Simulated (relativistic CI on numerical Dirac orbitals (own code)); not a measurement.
**Calculated levels, Lv⁶²⁺**

Computed by Dirac-Coulomb-Breit CI, KLI orbitals optimised for each configuration, model QED (radiative potential, 1s self-energy scaled to tabulated hydrogen-like ionisation energies up to Z = 110 and extrapolated), unscaled Slater integrals (own radial code, finite nucleus).

Configurations in the expansion (outside the closed core [Ar] 3d10 4p6): 4s2 4d10 4f8, 4s2 4d9 4f9, 4s2 4d8 4f10, 4s2 4d10 4f7 5s, 4s2 4d10 4f6 5s2, 4s 4d10 4f9, 4s2 4d10 4f7 6s, 4d10 4f10, 4s2 4d10 4f7 7s, 4s 4d10 4f7 5s2. Levels of other configurations are missing.

The lowest level is 4s2 4d10 4f8 3H_6, with 28 % of that term; Hund's rules for 4s2 4d10 4f8 give 7F with J = 6, of which the calculation keeps J, while another term leads.

```csv
No.,Configuration,Term,J,E (eV),%,Landé g,jj configuration (%)
1,4s2 4d10 4f8,3H,6,0.0000,28,1.177,4f7/2^2 (97)
2,4s2 4d10 4f8,3F,4,2.0393,27,1.184,4f7/2^2 (97)
3,4s2 4d10 4f8,3P,2,10.1968,23,1.214,4f7/2^2 (95)
4,4s2 4d10 4f8,3P,0,22.5928,51,,4f7/2^2 (87)
5,4s2 4d10 4f8,5G,5,43.3239,30,1.268,4f5/2^5 4f7/2^3 (96)
6,4s2 4d10 4f8,7F,6,43.5010,30,1.155,4f5/2^5 4f7/2^3 (95)
7,4s2 4d10 4f8,5F,3,45.7053,21,1.220,4f5/2^5 4f7/2^3 (96)
8,4s2 4d10 4f8,5D,4,48.4229,31,1.121,4f5/2^5 4f7/2^3 (96)
9,4s2 4d10 4f8,3M,10,49.0133,41,1.075,4f5/2^5 4f7/2^3 (99)
10,4s2 4d10 4f8,3I,7,50.0905,29,1.101,4f5/2^5 4f7/2^3 (99)
11,4s2 4d10 4f8,5D,1,50.7932,37,1.188,4f5/2^5 4f7/2^3 (94)
12,4s2 4d10 4f8,3K,8,52.9146,36,1.087,4f5/2^5 4f7/2^3 (98)
13,4s2 4d10 4f8,3G,5,53.6259,26,1.098,4f5/2^5 4f7/2^3 (98)
14,4s2 4d10 4f8,3L,9,54.2030,34,1.086,4f5/2^5 4f7/2^3 (98)
15,4s2 4d10 4f8,3H,6,55.6048,32,1.065,4f5/2^5 4f7/2^3 (98)
16,4s2 4d10 4f8,3H,5,55.6809,26,1.107,4f5/2^5 4f7/2^3 (99)
17,4s2 4d10 4f8,3F,3,56.0308,21,1.022,4f5/2^5 4f7/2^3 (97)
18,4s2 4d10 4f8,3I,7,57.7735,31,1.067,4f5/2^5 4f7/2^3 (99)
19,4s2 4d10 4f8,3F,2,58.2248,38,0.872,4f5/2^5 4f7/2^3 (95)
20,4s2 4d10 4f8,3P,2,61.5147,29,1.410,4f5/2^5 4f7/2^3 (94)
21,4s2 4d10 4f8,5D,3,62.7637,24,1.281,4f5/2^5 4f7/2^3 (96)
22,4s2 4d10 4f8,3H,4,62.9900,22,1.039,4f5/2^5 4f7/2^3 (96)
23,4s2 4d10 4f8,3H,6,63.2045,28,1.107,4f5/2^5 4f7/2^3 (96)
24,4s2 4d10 4f8,3F,4,64.0316,23,1.090,4f5/2^5 4f7/2^3 (94)
25,4s2 4d10 4f8,3K,8,64.0470,36,1.075,4f5/2^5 4f7/2^3 (97)
26,4s2 4d10 4f8,3F,2,64.7700,31,1.059,4f5/2^5 4f7/2^3 (94)
27,4s2 4d10 4f8,3P,0,65.7758,45,,4f5/2^5 4f7/2^3 (81)
28,4s2 4d10 4f8,3H,5,67.2515,22,1.035,4f5/2^5 4f7/2^3 (95)
29,4s2 4d10 4f8,3I,7,69.0465,33,1.079,4f5/2^5 4f7/2^3 (98)
30,4s2 4d10 4f8,3D,1,69.3968,32,0.889,4f5/2^5 4f7/2^3 (95)
31,4s2 4d10 4f8,3F,3,72.3035,34,1.044,4f5/2^5 4f7/2^3 (95)
32,4s2 4d10 4f8,3D,1,75.3390,47,0.931,4f5/2^5 4f7/2^3 (95)
33,4s2 4d10 4f8,3I,6,76.1506,24,1.026,4f5/2^5 4f7/2^3 (91)
34,4s2 4d10 4f8,3H,4,77.8645,27,1.003,4f5/2^5 4f7/2^3 (93)
35,4s2 4d10 4f8,3F,2,81.4130,32,1.030,4f5/2^5 4f7/2^3 (89)
36,4s2 4d10 4f8,3G,4,81.4268,34,1.027,4f5/2^5 4f7/2^3 (93)
37,4s2 4d10 4f8,3G,3,82.7703,29,1.002,4f5/2^5 4f7/2^3 (91)
38,4s2 4d10 4f8,3H,5,83.7805,29,1.030,4f5/2^5 4f7/2^3 (92)
39,4s2 4d10 4f8,7F,4,89.6088,42,1.343,4f5/2^4 4f7/2^4 (95)
40,4s2 4d10 4f8,7F,6,91.3396,32,1.124,4f5/2^4 4f7/2^4 (95)
41,4s2 4d10 4f8,7F,2,91.9989,41,1.302,4f5/2^4 4f7/2^4 (95)
42,4s2 4d10 4f8,7F,5,92.4135,41,1.221,4f5/2^4 4f7/2^4 (92)
43,4s2 4d10 4f8,7F,0,94.2123,43,,4f5/2^4 4f7/2^4 (94)
44,4s2 4d10 4f8,5H,7,95.6767,42,1.100,4f5/2^4 4f7/2^4 (99)
45,4s2 4d10 4f8,5L,10,95.9166,44,1.052,4f5/2^4 4f7/2^4 (98)
```

Energies count from the lowest computed level. Filled j subshells are mostly left out of the jj labels.

The mean weight of the leading LS term, summed over parents, in these 45 levels is 32 %, and that of the leading jj configuration (from the same eigenvectors) 95 %, so jj coupling describes them better and the LS labels are nominal.

At this charge energies of transitions that change n are usually good to better than 1 %, and those within a shell (Δn = 0) to a few per cent.

LS names give the leading component of a level, which can be under half, so a name can repeat, a term be missing and a line seem to break the LS rules.

Run time: the run behind this needed 25 s on one thread (processor not recorded).
